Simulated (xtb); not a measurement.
xtb input (GFN2-xTB):

```bash
xtb mol.xyz --gfn 2 --ohess tight --chrg 1 --uhf 1
```
mol.xyz:
```
3

Mg     0.05061352     0.01861500    -0.02049376
I     -0.25324756     1.99380851    -1.63536016
I      0.22785912    -1.98554412     1.59245288
```

Output:

```
           -------------------------------------------------
          |                Calculation Setup                |
           -------------------------------------------------

           -------------------------------------------------
          |                 G F N 2 - x T B                 |
           -------------------------------------------------

        Reference                      10.1021/acs.jctc.8b01176
      * Hamiltonian:
        H0-scaling (s, p, d)           1.850000    2.230000    2.230000
        zeta-weighting                 0.500000
      * Dispersion:
        s8                             2.700000
        a1                             0.520000
        a2                             5.000000
        s9                             5.000000
      * Repulsion:
        kExp                           1.500000    1.000000
        rExp                           1.000000
      * Coulomb:
        alpha                          2.000000
        third order                    shell-resolved
        anisotropic                    true
        a3                             3.000000
        a5                             4.000000
        cn-shift                       1.200000
        cn-exp                         4.000000
        max-rad                        5.000000

          ...................................................
          :                      SETUP                      :
          :.................................................:
          :  # basis functions                  30          :
          :  # atomic orbitals                  27          :
          :  # shells                            9          :
          :  # electrons                        15          :
          :  max. iterations                   250          :
          :  Hamiltonian                  GFN2-xTB          :
          :  restarted?                      false          :
          :  GBSA solvation                  false          :
          :  PC potential                    false          :
          :  electronic temp.          300.0000000     K    :
          :  accuracy                    1.0000000          :
          :  -> integral cutoff          0.2500000E+02      :
          :  -> integral neglect         0.1000000E-07      :
          :  -> SCF convergence          0.1000000E-05 Eh   :
          :  -> wf. convergence          0.1000000E-03 e    :
          :  Broyden damping             0.4000000          :
          :  net charge                          1          :
          :  unpaired electrons                  1          :
          ...................................................

 iter      E             dE          RMSdq      gap      omega  full diag
   1     -5.8484670 -0.584847E+01  0.298E+01    1.67       0.0  T
   2     -6.4089569 -0.560490E+00  0.502E+01   10.15       1.0  T
   3     -7.0132861 -0.604329E+00  0.200E+01    7.47       1.0  T
   4     -7.4675168 -0.454231E+00  0.945E+00    4.86       1.0  T
   5     -7.7609060 -0.293389E+00  0.987E+00    4.04       1.0  T
   6     -7.7609866 -0.806338E-04  0.919E+00    4.14       1.0  T
[...]
   full:        0.056       0.025      -0.039       0.184
molecular quadrupole (traceless):
                xx          xy          yy          xz          yz          zz
 q only:       -5.255      -1.171       4.282       0.949      -7.854       0.973
  q+dip:        0.474       0.107      -0.387      -0.088       0.704      -0.088
   full:        2.038       0.456      -1.662      -0.372       3.042      -0.377

           -------------------------------------------------
          |                Geometry Summary                 |
           -------------------------------------------------

      molecular mass/u    :      278.1139954
   center of mass at/Å    :        0.0007373       0.0077744      -0.0216985
  moments of inertia/u·Å² :        0.2220181E-01   0.1765628E+04   0.1765650E+04
rotational constants/cm⁻¹ :        0.7592908E+03   0.9547671E-02   0.9547551E-02

 * 2 selected distances

     #   Z          #   Z                                           value/Å
     1  12 Mg       2  53 I                                       2.6383449 (max)
     1  12 Mg       3  53 I                                       2.6370788 (min)

 * 1 distinct bonds (by element types)

   Z      Z             #   av. dist./Å        max./Å        min./Å
  12 Mg  53 I           2     2.6377119     2.6383449     2.6370788

           -------------------------------------------------
          |               Frequency Printout                |
           -------------------------------------------------
 projected vibrational frequencies (cm⁻¹)
eigval :       -0.00    -0.00    -0.00    -0.00     0.00     0.00
eigval :       29.72   122.31   343.76
 reduced masses (amu)
   1:121.73   2:117.11   3:124.48   4:120.31   5:119.40   6: 37.86   7: 33.46   8:126.71
   9: 33.27
 IR intensities (km·mol⁻¹)
   1:  2.02   2:  3.88   3:  0.94   4:  2.58   5:  3.04   6: 35.86   7: 37.74   8:  0.07
   9: 85.92
 Raman intensities (Ä⁴*amu⁻¹)
   1:  0.00   2:  0.00   3:  0.00   4:  0.00   5:  0.00   6:  0.00   7:  0.00   8:  0.00
   9:  0.00
 output can be read by thermo (or use thermo option).
 writing <g98.out> molden fake output.
 recommended (thermochemical) frequency scaling factor: 1.0
           -------------------------------------------------
          |             Thermodynamic Functions             |
           -------------------------------------------------

din symmetry found (for desy threshold:  0.10E+00) used in thermo

          ...................................................
          :                      SETUP                      :
          :.................................................:
          :  # frequencies                           3      :
          :  # imaginary freq.                       0      :
          :  linear?                             false      :
          :  only rotor calc.                    false      :
          :  symmetry                              din      :
          :  rotational number                       1      :
          :  scaling factor                  1.0000000      :
          :  rotor cutoff                   50.0000000 cm⁻¹ :
          :  imag. cutoff                  -20.0000000 cm⁻¹ :
          :.................................................:

    mode    ω/cm⁻¹     T·S(HO)/kcal·mol⁻¹    T·S(FR)/kcal·mol⁻¹   T·S(vib)
   ------------------------------------------------------------------------
Note: The following floating-point exceptions are signalling: IEEE_UNDERFLOW_FLAG IEEE_DENORMAL
normal termination of xtb
       1     29.72    -1.74356 ( 11.10%)    -1.21050 ( 88.90%)    -1.26967
       2    122.31    -0.91340 ( 97.28%)    -0.79152 (  2.72%)    -0.91008
   ------------------------------------------------------------------------

   temp. (K)  partition function   enthalpy   heat capacity  entropy
                                   cal/mol     cal/K/mol   cal/K/mol   J/K/mol
 298.15  VIB   20.7                 1216.854      4.596      8.506
         ROT  0.201E+05              888.752      2.981     22.671
         INT  0.417E+06             2105.606      7.577     31.177
         TR   0.449E+28             1481.254      4.968     42.748
         TOT                        3586.8602    12.5454    73.9249   309.3016

       T/K    H(0)-H(T)+PV         H(T)/Eh          T*S/Eh         G(T)/Eh
   ------------------------------------------------------------------------
    298.15    0.571603E-02    0.684553E-02    0.351241E-01   -0.282786E-01
   ------------------------------------------------------------------------

         :::::::::::::::::::::::::::::::::::::::::::::::::::::
         ::                  THERMODYNAMIC                  ::
         :::::::::::::::::::::::::::::::::::::::::::::::::::::
         :: total free energy          -7.794395083494 Eh   ::
         ::.................................................::
         :: total energy               -7.766116530954 Eh   ::
         :: zero point energy           0.001129503807 Eh   ::
         :: G(RRHO) w/o ZPVE           -0.029408056347 Eh   ::
         :: G(RRHO) contrib.           -0.028278552540 Eh   ::
         :::::::::::::::::::::::::::::::::::::::::::::::::::::

optimized geometry written to: xtbopt.xyz

           -------------------------------------------------
          | TOTAL ENERGY               -7.766116530954 Eh   |
          | TOTAL ENTHALPY             -7.759271001545 Eh   |
          | TOTAL FREE ENERGY          -7.794395083494 Eh   |
          | GRADIENT NORM               0.000158657318 Eh/α |
          | HOMO-LUMO GAP               3.500922316482 eV   |
           -------------------------------------------------

------------------------------------------------------------------------
------------------------------------------------------------------------
 total:
 SCF:
 ANC optimizer:
 analytical hessian:
```

The optimised MgI₂⁺ is very nearly linear, but xtb treated it as non-linear, with rotational number 1. One component of the bend was projected out as a rotation, so three frequencies are listed where a linear triatomic has four. The zero-point energy, enthalpy, entropy and free energy carry this artefact; the total energy does not.
